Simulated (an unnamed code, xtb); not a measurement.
**CH3BCl2Ge: which of two conformers lies lower**

Structure I is `ClB[CH2][Ge][Cl]`, a singlet and structure II is `ClB[CH2][Ge][Cl]`, a singlet. Both are isolated molecules in the gas phase, relaxed with PBE0-D3(BJ)/pcseg-1.

I (Å):

```xyz
8

C    -2.1841    0.4093   -0.4399
B    -0.7135    0.1921   -0.8142
Cl    0.5789    0.4416    0.3522
Cl   -2.0535   -1.6715    1.9943
Ge   -3.1285   -1.3106    0.1000
H    -0.3769   -0.2005   -1.8968
H    -2.7784    0.7532   -1.2981
H    -2.3266    1.0632    0.4336
```

II (Å):

```xyz
8

C    -0.1217    1.5156    1.9588
B    -1.4496    1.0335    1.3716
Cl   -2.0989   -0.5402    1.8627
Cl    1.0376    1.6631   -1.0220
Ge    1.3933    0.6458    0.9142
H    -2.0601    1.6135    0.5231
H     0.0625    1.1985    2.9938
H     0.0331    2.5960    1.8274
```

**Question.** Estimate E(II) − E(I) at the level CCSD(T)/def2-SVP + ΔMP2/def2-TZVPP.

**Answer.** Not settled: CCSD(T)/def2-SVP + ΔMP2/def2-TZVPP gives E(II) − E(I) = −4.80 kJ/mol, but this leans on the basis-set step: CCSD(T) alone gives −3.98 kJ/mol.

How the difference moves with the method:

```
                             level             geometry  E(II) − E(I) (kJ/mol)  departure from the last row (kJ/mol)  job, with rough time for the two
               PBE0-D3(BJ)/pcseg-1  PBE0-D3(BJ)/pcseg-1                   −3.86                                 +0.94             optimisation, 3.4 min
                       HF/def2-SVP  PBE0-D3(BJ)/pcseg-1                   −5.82                                 −1.01           part of the CCSD(T) run
                      MP2/def2-SVP  PBE0-D3(BJ)/pcseg-1                   −4.05                                 +0.76           part of the CCSD(T) run
                  CCSD(T)/def2-SVP  PBE0-D3(BJ)/pcseg-1                   −3.98                                 +0.82                      single point
CCSD(T)/def2-SVP + ΔMP2/def2-TZVPP  PBE0-D3(BJ)/pcseg-1                   −4.80                                                      single point, 41 s
```

The largest departure from CCSD(T)/def2-SVP + ΔMP2/def2-TZVPP is that of HF/def2-SVP, 1.01 kJ/mol. Levels run at GFN2-xTB geometries aren't shown. The last row adds to CCSD(T) the change of the MP2 difference between the two basis sets, here −0.82 kJ/mol.

With harmonic frequencies from PBE0-D3(BJ)/pcseg-1 (ideal gas, rigid rotor, one conformer each, 298.15 K, 1 atm): on the last row, ΔE + ΔZPE = −4.66 kJ/mol. A mode under 50 cm⁻¹ makes harmonic enthalpies and free energies unreliable, so none is given.

The correlated steps freeze 21 core orbitals; the filled d shell of Ge is correlated, in a basis made for valence electrons. Codes used: unnamed code; the last row on 2 threads of Intel(R) Xeon(R) Platinum 8259CL CPU @ 2.50GHz (Skylake/Cascade Lake) on a shared host.

Timing: 14 timed runs behind this (inputs of 8 atoms), on 2 threads of Intel Xeon Platinum 8259CL (Skylake/Cascade Lake). The machines were shared, and the unnamed code was a development build.
